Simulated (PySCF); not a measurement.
**C₆ coefficients of unlike pairs at PBE**

Calculated with PySCF 2.14 from the dipole response of each species, C₆(A,B) = (3/π) ∫ α_A(iu) α_B(iu) du, in atomic units, from isotropic polarisabilities. For ions this is the dispersion term alone; charge-induced terms of lower order in 1/R come first.

```csv
species,configuration,basis,relativity,α (bohr³),C₆ (like pair)
Rn,[Rn] (1S),def2-TZVPPD with the def2 core potential (60 electrons) (7s6p4d2f),core potential,35.66,440.4
C,[He] 2s2 2p2 (3P),def2-QZVPPD (8s4p4d2f1g),none,13.27,53.64
Ni²⁺,[Ar] 3d8 (3F),aug-cc-pVTZ (8s7p5d3f2g),none,3.287,9.228
Pb,[Xe] 4f14 5d10 6s2 6p2 (3P),"x2c-TZVPPall with one added diffuse shell each of s, p, d, f type (12s8p7d4f)",spin-free X2C,67.93,788.2
```

(1) Estimate C₆ for C with Rn.

No spin-orbit coupling is included, so Pb, close to jj coupling, stand for model states.

The other pairs:

```csv
pair,C₆
"Pb, Ni²⁺",69.23
"Ni²⁺, Rn",57.99
"Ni²⁺, C",19.52
"Pb, C",200.7
"Pb, Rn",568.3
```

Answers

(1) The integral gives 153.3. The combination rule 2 C_A C_B / (C_A α_B/α_A + C_B α_A/α_B) gives 153.4 and the geometric mean 153.7.
